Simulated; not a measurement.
Compare A (`OC(O)(F)[SiH3]`) with its isomer B (`OC[SiH](O)F`).

Calculated with an electronic-structure code (gas phase, PBE0-D4/def2-TZVP geometries, no zero-point term in ΔE). CCSD(T)/CBS adds triple-zeta CCSD(T) − MP2 to the extrapolated MP2 energy (def2 sets, frozen cores). Functionals use def2-TZVPP. B3LYP here is the variant with VWN-RPA as its local correlation; programs differ in this. Each species was taken in one conformer, which may not be the lowest.

(1) Which isomer does CCSD(T)/CBS put lower? Give the gap. (An estimate is asked.)

(2) Give E(B) − E(A) in kJ/mol with B3LYP-D4, PBE-D4, CCSD(T)/def2-TZVPP, B2PLYP, B3LYP, ωB97M-V, PBE0-D4. (An estimate is asked.)

Largest T1 diagnostic: 0.013.

## Answers

(1) Computed: B, by 339.7 kJ/mol.

(2) Computed: B3LYP-D4 -326.6, PBE-D4 -304.8, CCSD(T)/def2-TZVPP -330.8, B2PLYP -334.9, B3LYP -326.5, ωB97M-V -325.9, PBE0-D4 -315.7. None reverses the order clearly.

From PBE to PBE0 (25 % exact exchange), in def2-TZVPP and without D4, E(B) − E(A) moves by −10.9 kJ/mol.

Wall-clock times of runs on species here (10 atoms): PBE-D4/def2-TZVPP single point (2 runs), 1.9 to 2.3 s each; CCSD(T)/def2-TZVPP single point (2 runs), 1.8 to 2.6 min each. They ran on 4 threads of Arm Neoverse V1 or Arm Neoverse V2. The hosts were shared, and the program was a development build.
